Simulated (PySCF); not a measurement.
H5Si2 (SMILES [SiH2][SiH3]), doublet, at a GFN2-xTB geometry. Base run: PySCF with DF-PBE/aug-cc-pVDZ.

Here is a job for PySCF.
```python
from pyscf import gto, scf, dft
import numpy

mol = gto.M(
    atom='''
Si   -0.006946    0.011026    1.175022
Si    0.005770    0.036761   -1.095389
H    -1.168779   -0.491957    1.911681
H     1.160872   -0.457016    1.925124
H     0.029161   -1.241944   -1.825373
H    -1.190263    0.743133   -1.570000
H     1.185476    0.778766   -1.556291
''',
    basis='aug-cc-pvdz',
    charge=0,
    spin=1,
    verbose=4,
)
print('smallest overlap eigenvalue', numpy.linalg.eigvalsh(mol.intor('int1e_ovlp'))[0])

mf = dft.UKS(mol)
mf.xc = 'pbe'
mf = mf.density_fit(auxbasis='def2-universal-jkfit')
mf.kernel()
mf.analyze()
```

Variants of this job, named by their change:

```tsv
change	ΔE vs base (mEh)	basis functions	orbitals kept	dipole (D)	SCF cycles	outcome
base	0.000	99	99	0.11	9	converged
remove_linear_dep_ threshold = 1e-4	0.000	99	99	0.11	9	converged
remove_linear_dep_ threshold = 1e-6	0.000	99	99	0.11	9	converged
uncontracted = on (with basis='unc-aug-cc-pvdz')	-14.721	155	155	0.11	10	converged
remove_linear_dep_ threshold = 1e-3	-	99	-	-	50	not converged
remove_linear_dep_ threshold = 1e-8	0.000	99	99	0.11	9	converged
remove_linear_dep_ threshold = 1e-5	0.000	99	99	0.11	9	converged
cart = on	-2.701	103	103	0.12	10	converged
remove_linear_dep_ threshold = 1e-2	-	99	-	-	50	not converged
```

In the remove_linear_dep_ rows, lindep (the trigger for applying it) was set to the same value as threshold. Open shells are given as the SCF converged; they aren't shown to be the lowest states, and a large step between rows can be another state.
